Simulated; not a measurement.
The numbers below are computed, except where a source is named.
Species: Re. Configuration: [Xe] 4f14 5d5 6s2.

Code: a radial shooting solver on a logarithmic mesh with Libxc functionals. Model: non-relativistic Kohn-Sham, LDA (Slater exchange, Perdew-Wang correlation), spin-unpolarised, spherical densities, point nucleus; relativity is left out, which matters for an element this heavy.

Energy parts (hartree):
total: -15780.2045
kinetic: 15774.5435
electron-nucleus: -37586.6975
Hartree: 6337.5105
exchange-correlation: -305.5610

Orbitals (lengths in bohr, moments of r in powers of bohr; r(90%) holds 90 % of the orbital's charge):
orbital	occ.	eigenvalue (hartree)	<r^4>	r(90%)	<r>
1s	2	-2407.666	7.502e-07	0.0359	0.02021
2s	2	-397.0877	0.0001220	0.131	0.08531
2p	6	-380.9829	0.00007665	0.116	0.07213
3s	2	-91.14912	0.004241	0.316	0.2165
3p	6	-83.63451	0.003775	0.307	0.2065
3d	10	-69.57671	0.002554	0.280	0.1809
4s	2	-18.45419	0.09892	0.690	0.4816
4p	6	-15.29536	0.1087	0.708	0.4880
4d	10	-9.51668	0.1369	0.752	0.5026
5s	2	-2.56720	3.100	1.63	1.136
4f	14	-1.92493	0.3404	0.921	0.5637
5p	6	-1.63108	4.884	1.83	1.253
5d	5	-0.25855	34.71	2.94	1.853
6s	2	-0.18690	283.2	5.07	3.402

The highest occupied level is 6s at -5.086 eV. Summed over all electrons, <r^2> = 72.12 bohr^2, which gives a Langevin (diamagnetic) susceptibility term of -57.1 x 10^-6 cm^3/mol. The electron density at the nucleus is 3.017e+05 e/bohr^3.

Cost: the calculation behind this took 0.1 s (wall time) on one thread (processor not recorded).
